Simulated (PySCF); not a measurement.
ClPb (SMILES [Cl][Pb]), doublet, geometry from GFN2-xTB (such geometries of metal compounds can be far from the true shape) (the spin is typed, not shown lowest) (core potentials on Pb). Base run: DF-CAMB3LYP/def2-TZVPD in PySCF.

Input for PySCF:
```python
from pyscf import gto, scf, dft
import numpy

mol = gto.M(
    atom='''
Pb   -0.000000   -0.000000   -0.434725
Cl    0.000000    0.000000    2.096907
''',
    basis='def2-tzvpd',
    ecp={'Pb': 'def2-tzvpd'},
    charge=0,
    spin=1,
    verbose=4,
)
print('smallest overlap eigenvalue', numpy.linalg.eigvalsh(mol.intor('int1e_ovlp'))[0])

mf = dft.UKS(mol)
mf.xc = 'camb3lyp'
mf = mf.density_fit(auxbasis='def2-universal-jkfit')
mf.kernel()
```

Variants of this job, named by their change:

```json
[
 {"change": "base", "ΔE vs base (mEh)": "0.000", "basis functions": "102", "orbitals kept": "102", "dipole (D)": "4.18", "SCF cycles": "12", "outcome": "converged"},
 {"change": "remove_linear_dep_ threshold = 1e-2", "ΔE vs base (mEh)": "-", "basis functions": "102", "orbitals kept": "-", "dipole (D)": "-", "SCF cycles": "50", "outcome": "not converged"},
 {"change": "remove_linear_dep_ threshold = 1e-3", "ΔE vs base (mEh)": "0.000", "basis functions": "102", "orbitals kept": "102", "dipole (D)": "4.18", "SCF cycles": "12", "outcome": "converged"},
 {"change": "remove_linear_dep_ threshold = 1e-8", "ΔE vs base (mEh)": "0.000", "basis functions": "102", "orbitals kept": "102", "dipole (D)": "4.18", "SCF cycles": "12", "outcome": "converged"},
 {"change": "cart = on", "ΔE vs base (mEh)": "-1.997", "basis functions": "118", "orbitals kept": "118", "dipole (D)": "4.17", "SCF cycles": "12", "outcome": "converged"},
 {"change": "remove_linear_dep_ threshold = 1e-4", "ΔE vs base (mEh)": "0.000", "basis functions": "102", "orbitals kept": "102", "dipole (D)": "4.18", "SCF cycles": "12", "outcome": "converged"},
 {"change": "remove_linear_dep_ threshold = 1e-5", "ΔE vs base (mEh)": "0.000", "basis functions": "102", "orbitals kept": "102", "dipole (D)": "4.18", "SCF cycles": "12", "outcome": "converged"},
 {"change": "remove_linear_dep_ threshold = 1e-6", "ΔE vs base (mEh)": "0.000", "basis functions": "102", "orbitals kept": "102", "dipole (D)": "4.18", "SCF cycles": "12", "outcome": "converged"}
]
```

Open shells are given as the SCF converged; they aren't shown to be the lowest states, and a large step between rows can be another state.
